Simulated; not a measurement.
Total energies of (Me)3Zr-O-SiH3 (C₃H₁₂OSiZr) from the program at PBE0-D4/def2-TZVP, gas phase (1 Eh = 27.2114 eV = 2625.5 kJ/mol). The reference geometry is relaxed at PBE0-D4/def2-SVP.

```csv
atom,x (Å),y (Å),z (Å)
Zr1,-0.181,-0.336,-0.071
C2,0.924,-1.380,-1.689
C3,-0.244,-1.676,1.696
C4,-2.255,0.005,-0.785
O5,0.684,1.344,0.353
Si6,1.433,2.782,0.716
H7,1.197,-0.713,-2.526
H8,0.297,-2.193,-2.104
H9,1.857,-1.842,-1.316
H10,-1.260,-1.700,2.134
H11,0.459,-1.401,2.502
H12,0.000,-2.710,1.381
H13,-2.894,-0.858,-0.518
H14,-2.731,0.911,-0.369
H15,-2.273,0.098,-1.887
H16,1.495,3.646,-0.502
H17,0.669,3.498,1.783
H18,2.822,2.524,1.202
```

| state | geometry | energy (Eh) |
| --- | --- | --- |
| charge 0 singlet | reference | -533.13472 |
| charge 1 doublet | reference | -532.79739 |
| free Zr atom (triplet) | – | -46.88229 |
| free C atom (triplet) | – | -37.80537 |
| free O atom (triplet) | – | -75.01860 |
| free Si atom (triplet) | – | -289.24943 |
| free H atom (doublet) | – | -0.50104 |

In the def2 sets Zr takes a core potential; there is no spin–orbit coupling.

Work out the vertical ionisation energy to the doublet.

E(charge 1 doublet) − E(charge 0 singlet) = -532.79739 − (-533.13472) = 0.33733 Eh = 9.18 eV. For comparison, −ε of the highest occupied level is 7.42 eV at this level, 1.76 eV less.

What is the binding energy per atom against free atoms?

Atoms: 1 × (-46.88229) + 3 × (-37.80537) + 1 × (-75.01860) + 1 × (-289.24943) + 12 × (-0.50104) = -530.57891 Eh. Binding: -530.57891 − (-533.13472) = 2.55581 Eh = 69.55 eV, or 3.86 eV for each of 18 atoms (no zero-point energy, no counterpoise term).

Timing: of two timed runs behind this (PBE0-D4/def2-TZVP single point; inputs of 18 atoms), the shorter took 4.7 s of wall time and the longer 30 s, on 4 threads of Arm Neoverse V2. Launch command: `dft run in.yaml --threads 4 --pin off --events-out ev --progress --plain --max-ram 4787MiB`. The hosts were shared, and the program was a development build.
